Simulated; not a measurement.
Values are calculated unless marked as measured or tabulated.
Species: Se V. Configuration: [Ne] 3s2 3p5.5 3d10 4s2 4p0.5 (fractional occupations, a model configuration). Level of theory: Dirac Kohn-Sham, B86b exchange with PBE correlation, spin-unpolarised, spherical densities, point nucleus; open shells fill j = l - 1/2 first (a radial shooting solver on a logarithmic mesh with Libxc functionals).

Normalised radial functions P(r) = r R(r) (large component), r in bohr:

```
   r/bohr * 3s1/2, o 3p3/2, + 3d3/2 (the largest magnitude, 1.49, reaches the edge; | marks zero, & curves that meet)
 0.002911                             &  *
 0.003821                             &  *
 0.005016                             &   *
 0.006531                             &    *
 0.008573                             +o    *
  0.01125                             +o     *
  0.01477                             +o      *
  0.01939                             + o     *
  0.02545                             +  o    *
   0.0334                             +    o *
  0.04384                             |+  *  o
  0.05755                             *+        o
  0.07554                       *     | +         o
  0.09915                 *           |   +         o
   0.1291              *              |      +     o
   0.1695                 *           |       o +
   0.2224                          * o|              +
    0.292                o            |         *         +
   0.3832       o                     |                     *+
    0.503   o                         |                      +   *
   0.6603       o                     |                   +  *
   0.8667              o              |             *+
    1.138                      o      |     *  +
    1.493                           o | * +
    1.944                            o* +
    2.552                             &
     3.35                             &
    4.397                             &
    5.771                             &
    7.575                             &
```

3s1/2: eigenvalue -271.97 eV, 2 radial nodes at r = 0.0568, 0.239 bohr, <r> = 0.571 bohr, 90 % of the charge inside 0.850 bohr. 3p3/2: eigenvalue -209.38 eV, 1 radial node at r = 0.216 bohr, <r> = 0.588 bohr, 90 % of the charge inside 0.898 bohr. 3d3/2: eigenvalue -111.55 eV, 0 radial nodes, <r> = 0.611 bohr, 90 % of the charge inside 1.01 bohr.

Time and hardware: the run behind this took 0.16 s on one thread (processor not recorded).
